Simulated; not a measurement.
Reaction (cleavage of the B–Ga bond): `[OH][GaH][BH][SiH3]` + `[NH2][Zn][OH]` → `[OH][Zn][NH]B[SiH3]` + `[OH][GaH2]`

Gas-phase electronic energies from the program, PBE0-D4/def2-TZVP geometries. CCSD(T)/CBS adds triple-zeta CCSD(T) − MP2 to the extrapolated MP2 energy (def2 sets, frozen cores). Functionals use def2-TZVPP. For Ga outer-core shells are correlated without core-valence functions, which leaves a few kJ/mol of doubt a bond. Scalar relativity is left out up to krypton. One conformer a species, not always the lowest.

```json
{"level": "LDA (SPW92)", "ΔE (kJ/mol)": "-179.1", "difference from CCSD(T)/CBS": "-19.9"}
{"level": "PBE-D4", "ΔE (kJ/mol)": "-160.8", "difference from CCSD(T)/CBS": "-1.6"}
{"level": "BLYP-D4", "ΔE (kJ/mol)": "-160.8", "difference from CCSD(T)/CBS": "-1.6"}
{"level": "B97M-V", "ΔE (kJ/mol)": "-169.2", "difference from CCSD(T)/CBS": "-10.0"}
{"level": "r2SCANh-D4", "ΔE (kJ/mol)": "-166.7", "difference from CCSD(T)/CBS": "-7.5"}
{"level": "r2SCAN", "ΔE (kJ/mol)": "-165.0", "difference from CCSD(T)/CBS": "-5.8"}
{"level": "PBE0", "ΔE (kJ/mol)": "-161.0", "difference from CCSD(T)/CBS": "-1.8"}
{"level": "BHLYP", "ΔE (kJ/mol)": "-163.8", "difference from CCSD(T)/CBS": "-4.6"}
{"level": "HF/def2-SVP", "ΔE (kJ/mol)": "-183.7", "difference from CCSD(T)/CBS": "-24.5"}
{"level": "SCS-MP2/def2-TZVPP", "ΔE (kJ/mol)": "-166.0", "difference from CCSD(T)/CBS": "-6.8"}
{"level": "CCSD/def2-TZVPP", "ΔE (kJ/mol)": "-162.4", "difference from CCSD(T)/CBS": "-3.2"}
{"level": "HF/def2-QZVPP", "ΔE (kJ/mol)": "-161.5", "difference from CCSD(T)/CBS": "-2.3"}
{"level": "MP2/def2-QZVPP", "ΔE (kJ/mol)": "-163.9", "difference from CCSD(T)/CBS": "-4.7"}
{"level": "SCS-MP2/def2-QZVPP", "ΔE (kJ/mol)": "-162.6", "difference from CCSD(T)/CBS": "-3.4"}
{"level": "MP2/CBS(def2)", "ΔE (kJ/mol)": "-160.8", "difference from CCSD(T)/CBS": "-1.6"}
{"level": "CCSD/CBS(def2)", "ΔE (kJ/mol)": "-155.5", "difference from CCSD(T)/CBS": "3.7"}
{"level": "CCSD(T)/CBS", "ΔE (kJ/mol)": "-159.2", "difference from CCSD(T)/CBS": "0"}
```

**Question.** What do rigid-rotor, harmonic-oscillator terms from PBE0-D4/def2-TZVP frequencies (298.15 K, 1 bar) make of the CCSD(T)/CBS value? (Best estimate.)

**Answer.** Computed: ΔZPE = -1.5 kJ/mol, ΔH = -163.4 kJ/mol, ΔS = -25 J/(mol·K), ΔG = -156.0 kJ/mol.

Largest T1 diagnostic among the species: 0.017.

In def2-TZVPP, CCSD(T) changes the Hartree–Fock value by −5.1 kJ/mol (the triples alone add −3.7 kJ/mol) and MP2 by −6.6 kJ/mol. Leaving LDA and LC-ωPBE aside and taking each functional with its dispersion term where it has one, the values, not all of them listed here, spread over 9.2 kJ/mol, from ωB97M-V to revPBE-D4. LDA lies −21.2 kJ/mol from PBE without D4. The D4 term adds −4.6 kJ/mol with B3LYP and −2.4 kJ/mol with PBE0; it sums over pairs of atoms, weighted by their polarisabilities, and B3LYP, whose exchange is more repulsive, gets the larger term.

CCSD(T)/CBS has its own doubt, a few kJ/mol and more with outer-core shells, so smaller differences from it don't rank the levels.

B3LYP here is the variant with VWN-RPA as its local correlation; programs differ in this.

Wall times of runs on species here (5 to 11 atoms): revPBE-D4/def2-TZVPP single point (4 runs), 1 to 4.7 s each on 2 to 4 threads; PBE-D4/def2-TZVPP single point (4 runs), 2.1 to 6 s each on 2 to 4 threads; CCSD(T)/def2-SVP single point (2 runs), 1.7 to 5 s each on 2 to 4 threads; B97M-V/def2-TZVPP single point (4 runs), 4.4 to 20 s each on 2 to 4 threads; MP2/def2-QZVPP single point, 19 s on 4 threads; PBE0-D4/def2-TZVP vibrational analysis (4 runs), 65 s to 5.6 min each on 2 to 4 threads. They ran on Arm Neoverse N1 or Arm Neoverse V2 (where recorded). Some hosts were shared, so the times are rough. The program was a development build.
